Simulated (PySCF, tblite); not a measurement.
Isomers of C6H16OSSi. Level: GFN2-xTB in tblite, geometry and Hessian alike; calculated harmonic values, unscaled, isolated species. Errors from tens to a few hundred cm⁻¹ against measured bands are possible. Modes of hydrogen on silicon and sulfur can be 10 to 20 % off. One conformer each.

Electronic energies: PBE0/pcSseg-1 single points on the GFN2-xTB geometries (PySCF, gas phase).

```csv
SMILES,"electronic energy, lowest = 0 (kJ/mol)"
CS[Si@H](C)OC(C)(C)C,0.0
CSC[C@@H]([SiH3])[C@@H](C)CO,257.4
CC[Si@H](OC(C)C)SC,19.5
CSC[C@@H]([SiH3])[C@H](C)CO,259.5
CC(C)SC(C)(C)O[SiH3],150.4
CC(C)[C@H](CCS)[SiH2]O,111.6
```

**Question.** How do GFN2-xTB zero-point energies change the relative energies?

**Answer.** 
```csv
SMILES,ZPE (kJ/mol),of it from modes above 1550 cm⁻¹,electronic (kJ/mol),"with ZPE, lowest = 0 (kJ/mol)",lowest mode (cm⁻¹),rings
CS[Si@H](C)OC(C)(C)C,547.8,286.4,0.0,0.0,29,0
CC[Si@H](OC(C)C)SC,550.2,284.2,19.5,22.0,11,0
CC(C)[C@H](CCS)[SiH2]O,540.4,278.6,111.6,104.1,24,0
CC(C)SC(C)(C)O[SiH3],537.1,276.2,150.4,139.7,49,0
CSC[C@@H]([SiH3])[C@@H](C)CO,539.4,275.8,257.4,248.9,30,0
CSC[C@@H]([SiH3])[C@H](C)CO,537.3,275.8,259.5,248.9,51,0
```

The zero-point energies span 13.1 kJ/mol, from `CC(C)SC(C)(C)O[SiH3]` to `CC[Si@H](OC(C)C)SC`. The order is unchanged, ties at the printed digit aside.

**Question.** And how do the electronic energies of GFN2-xTB itself compare?

**Answer.** `CS[Si@H](C)OC(C)(C)C` 0.0; `CC[Si@H](OC(C)C)SC` 27.1; `CC(C)[C@H](CCS)[SiH2]O` 84.4; `CC(C)SC(C)(C)O[SiH3]` 26.4; `CSC[C@@H]([SiH3])[C@@H](C)CO` 238.0; `CSC[C@@H]([SiH3])[C@H](C)CO` 250.1 kJ/mol, lowest = 0. Against the energies above, taken from the same isomer `CS[Si@H](C)OC(C)(C)C`, the largest difference is 124.0 kJ/mol.

**Question.** What do entropy and thermal enthalpy add at 298.15 K and 1 bar (rigid rotor, harmonic oscillator, one conformer each)?

**Answer.** 
```
                      SMILES  point group  symmetry number  S (J/(mol K))  H − H(0) (kJ/mol)  ZPE + H − H(0) − TS (kJ/mol)
        CS[Si@H](C)OC(C)(C)C           C1                1          505.9              40.57                         437.6
        CC(C)SC(C)(C)O[SiH3]           C1                1          480.7              38.69                         432.4
CSC[C@@H]([SiH3])[C@@H](C)CO           C1                1          474.8              36.96                         434.7
 CSC[C@@H]([SiH3])[C@H](C)CO           C1                1          480.0              38.05                         432.2
```

Not tabulated: `CC[Si@H](OC(C)C)SC` (lowest mode only 11 cm⁻¹); `CC(C)[C@H](CCS)[SiH2]O` (lowest mode only 24 cm⁻¹).

Wall time of the runs with 25 atoms in the input: PBE0/pcSseg-1 NMR shielding in PySCF (6 runs), 59 to 74 s each. They ran on one thread of Arm Neoverse V1. The times give a sense of scale. The hosts were shared with other jobs, which can slow a run.
